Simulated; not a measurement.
Born–Oppenheimer molecular dynamics of C₂H₅ClOSi (10 atoms, charge 0, multiplicity 1). It starts at the highest image of a converged band. Of that band: A structure lower than the first end lies on the path between it and the top, so the climb from that side starts below the end, which may itself be a saddle point or a shallow side well. Neighbouring images differ by up to 2.4 eV, so the band resolves the path poorly. A vibrational analysis at the climbing image gives one clearly imaginary mode, 1793i cm⁻¹: a first-order saddle point.

These are results of an electronic-structure code, UKS PBE-D4/def2-SVP, not measurements.

```yaml
ensemble: NVE (velocity Verlet)
time_step: 0.5 fs
steps_asked: 200
starting_velocities_drawn_for: 100 K
seed: 2727
```

First frame:

```xyz
10
Properties=species:S:1:pos:R:3
O -1.460 0.703 1.527
C -1.105 0.917 0.268
C 0.332 0.722 -0.039
Si 0.632 -1.159 -0.389
Cl 0.870 1.619 -1.505
H -2.292 0.957 0.729
H 0.963 1.017 0.833
H -0.210 -1.569 -1.558
H 0.263 -1.948 0.835
H 2.091 -1.311 -0.698
```

(1) How far do the bonds stretch over the last three quarters of this one trajectory? (Pairs bonded in most of those frames.)

Answers

(1) 
```csv
bond,mean (Å),spread (Å),shortest,longest
O1–C2,1.341,0.051,1.26,1.46
O1–H6,0.994,0.039,0.93,1.06
C2–C3,1.528,0.114,1.34,1.72
C3–Si4,1.956,0.056,1.88,2.06
C3–Cl5,1.819,0.059,1.72,1.92
C3–H7,1.118,0.005,1.11,1.13
Si4–H8,1.501,0.012,1.48,1.52
Si4–H9,1.505,0.004,1.50,1.51
Si4–H10,1.501,0.023,1.47,1.54
```

Mean temperature of the second half: 577 K. The conserved energy stayed within 0.34 meV per atom of its start (net change -0.15 meV per atom), so the integration is sound. The kinetic energy rose, since the run started high on the potential surface and went downhill. A run of 0.1 ps of so small a system gives no equilibrium averages. The orbitals stay closed-shell, which can raise the energy where a bond breaks towards radicals; this wasn't checked here.

Run time: 7.6 min on 2 threads of AMD EPYC 7R43 64-Core Processor (Zen 3) (shared host), peak memory 0.2 GiB.
